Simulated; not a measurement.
Task: Coulomb parameter of the 5f shell of the berkelium ion Bk3+ in the model configuration [Rn] 5f6.5 7s1.5, as a second difference U = [E(n + 0.5) + E(n - 0.5) - 2 E(n)] / (0.5)^2 with all orbitals relaxed. "Bare": the charge of the atom changes with n. "Screened": the 7s shell takes up the change at fixed total charge, which measures U(5f,5f) + U(7s,7s) - 2 U(5f,7s). All-electron calculation, scalar-relativistic Kohn-Sham, BLYP, spin-unpolarised, spherical densities, point nucleus. Program: a radial shooting solver on a logarithmic mesh with Libxc functionals. Estimate both.

Result: U(bare) = 15.900 eV, U(screened by 7s) = 4.935 eV, against the Slater integral F0(5f,5f) = 22.423 eV with frozen orbitals.

Run times: 5 timed runs behind this took 0.26 to 0.27 s of wall time each (median 0.26 s), on one thread (processor not recorded).
